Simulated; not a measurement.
`CB[CH2][SbH2]` and `CBCSC` differ in one atom or group.

PBE0-D4/def2-TZVP geometries, multiplicity 1. Each molecule was computed in one conformer, which needn't be the lowest.

Elements past krypton have def2 core potentials.

```csv
property,`CB[CH2][SbH2]`
size of the dipole moment (PBE/def2-TZVPP) / D,1.12
HOMO energy (PBE0/def2-TZVPP) / eV,-7.27
HOMO energy (PBE/def2-TZVPP) / eV,-6.30
HOMO–LUMO gap (B3LYP/def2-TZVPP) / eV,6.17
HOMO–LUMO gap (ωB97M-V/def2-TZVPP) / eV,10.26
LUMO energy (PBE0/def2-TZVPP) / eV,-0.72
```

Q: What does the change do to each property? (An estimate is asked.)

A: the program gave:
| property | `CBCSC` | shift |
| --- | --- | --- |
| size of the dipole moment (PBE/def2-TZVPP) / D | 1.11 | -0.01 |
| HOMO energy (PBE0/def2-TZVPP) / eV | -6.22 | 1.05 |
| HOMO energy (PBE/def2-TZVPP) / eV | -5.01 | 1.29 |
| HOMO–LUMO gap (B3LYP/def2-TZVPP) / eV | 4.95 | -1.22 |
| HOMO–LUMO gap (ωB97M-V/def2-TZVPP) / eV | 9.58 | -0.68 |
| LUMO energy (PBE0/def2-TZVPP) / eV | -0.82 | -0.10 |

With PBE0 the HOMO rises by 1.05 eV and the LUMO falls by 0.10 eV, so the gap narrows by about 1.15 eV. PBE moves the HOMO by 1.29 eV and ωB97M-V by 0.86 eV. Dipoles are sizes alone; their direction can turn.

B3LYP here is the variant with VWN-RPA as its local correlation; programs differ in this.

Spin–orbit coupling is left out; it splits and shifts lone-pair levels of the heavy atoms by tenths of an eV.

Positive LUMOs are unbound, so they and the gaps depend on the basis.

Wall-clock times of runs on species here (12 to 14 atoms): PBE0-D4/def2-TZVPP single point (2 runs), 2.3 to 4.4 s each; B97M-V/def2-TZVPP single point, 11 s; wB97M-V/def2-TZVPP single point (2 runs), 7.5 to 16 s each; PBE0-D4/def2-TZVP relaxation (2 runs), 46 to 55 s each; PBE0-D4/def2-TZVP vibrational analysis, 3.9 min. They ran on 4 threads of Arm Neoverse V1 or Intel Xeon Platinum 8488C (where recorded). Some hosts were shared, and the program was a development build.
